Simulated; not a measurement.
Lr V, configuration [Rn] 5f12.75 6f0.25 (fractional occupations, a model configuration).

Calculated with a radial shooting solver on a logarithmic mesh with Libxc functionals: Dirac Kohn-Sham, AM05, spin-unpolarised, spherical densities, finite nucleus; open shells fill j = l - 1/2 first; Fermi nuclear charge, rms radius 5.95 fm (estimated from 0.836 A^(1/3) + 0.57 fm).

Energy parts (eV):
total: -1026029.60
kinetic: 1349892.30
electron-nucleus: -2731854.65
Hartree: 371594.48
exchange-correlation: -15661.72

Orbitals (lengths in bohr, moments of r in powers of bohr; <r^-3> diverges for s and p1/2; r(max) is where P^2 peaks):
| orbital | occ. | eigenvalue (eV) | r(max) | <r^2> | <r^-3> | small-component weight |
|---|---|---|---|---|---|---|
| 1s1/2 | 2 | -153196.7 | 0.006501 | 0.0001873 | - | 1.67e-01 |
| 2s1/2 | 2 | -29968.02 | 0.04048 | 0.002702 | - | 4.02e-02 |
| 2p1/2 | 2 | -29075.45 | 0.02772 | 0.001801 | - | 4.06e-02 |
| 2p3/2 | 4 | -22253.53 | 0.03821 | 0.002954 | 53670 | 3.25e-02 |
| 3s1/2 | 2 | -7860.687 | 0.1152 | 0.01762 | - | 1.40e-02 |
| 3p1/2 | 2 | -7437.949 | 0.1056 | 0.01558 | - | 1.40e-02 |
| 3p3/2 | 4 | -5820.587 | 0.1262 | 0.02158 | 14000 | 1.16e-02 |
| 3d3/2 | 4 | -5154.961 | 0.09606 | 0.01595 | 2522 | 1.15e-02 |
| 3d5/2 | 6 | -4851.564 | 0.1013 | 0.01751 | 1800 | 1.10e-02 |
| 4s1/2 | 2 | -2161.785 | 0.2551 | 0.07994 | - | 5.32e-03 |
| 4p1/2 | 2 | -1961.988 | 0.2499 | 0.07841 | - | 5.23e-03 |
| 4p3/2 | 4 | -1516.865 | 0.2884 | 0.1036 | 3930 | 4.29e-03 |
| 4d3/2 | 4 | -1202.018 | 0.2747 | 0.1001 | 681.2 | 4.08e-03 |
| 4d5/2 | 6 | -1124.429 | 0.2851 | 0.1076 | 470.6 | 3.87e-03 |
| 4f5/2 | 6 | -709.2127 | 0.2362 | 0.09572 | 123.9 | 3.53e-03 |
| 4f7/2 | 8 | -687.2727 | 0.2407 | 0.09914 | 114.0 | 3.44e-03 |
| 5s1/2 | 2 | -542.0598 | 0.5154 | 0.3211 | - | 1.90e-03 |
| 5p1/2 | 2 | -457.4781 | 0.5239 | 0.3393 | - | 1.79e-03 |
| 5p3/2 | 4 | -338.4634 | 0.5996 | 0.4490 | 1043 | 1.43e-03 |
| 5d3/2 | 4 | -214.6900 | 0.6302 | 0.5328 | 157.1 | 1.20e-03 |
| 5d5/2 | 6 | -197.2067 | 0.6535 | 0.5765 | 106.1 | 1.12e-03 |
| 6s1/2 | 2 | -115.0005 | 1.067 | 1.492 | - | 4.82e-04 |
| 6p1/2 | 2 | -88.3666 | 1.143 | 1.789 | - | 4.01e-04 |
| 6p3/2 | 4 | -67.9645 | 1.347 | 2.507 | 169.2 | 2.85e-04 |
| 5f5/2 | 6 | -58.8658 | 0.7510 | 1.040 | 16.76 | 6.72e-04 |
| 5f7/2 | 6.75 | -56.0330 | 0.7667 | 1.100 | 14.99 | 6.41e-04 |
| 6d3/2 | 0 | -38.1312 | 1.691 | 4.360 | 15.79 | 1.59e-04 |
| 6d5/2 | 0 | -36.4027 | 1.768 | 4.749 | 10.49 | 1.46e-04 |
| 7s1/2 | 0 | -36.3090 | 2.411 | 7.517 | - | 1.05e-04 |
| 7p1/2 | 0 | -29.5167 | 2.731 | 9.705 | - | 8.33e-05 |
| 7p3/2 | 0 | -25.7290 | 3.170 | 12.64 | 33.67 | 6.68e-05 |
| 6f5/2 | 0.25 | -16.7797 | 3.372 | 16.28 | 0.7024 | 4.34e-05 |
| 6f7/2 | 0 | -16.6598 | 3.422 | 16.64 | 0.6716 | 4.34e-05 |

The highest occupied level is 6f5/2 at -16.780 eV. The configuration is held as typed, so some empty levels lie below it. Summed over all electrons, <r^2> = 46.52 bohr^2, which gives a Langevin (diamagnetic) susceptibility term of -36.8 x 10^-6 cm^3/mol. The density falls to 0.001 e/bohr^3 at r = 3.29 bohr.

Cost: the calculation behind this needed 0.23 s (wall time) on one thread (processor not recorded).
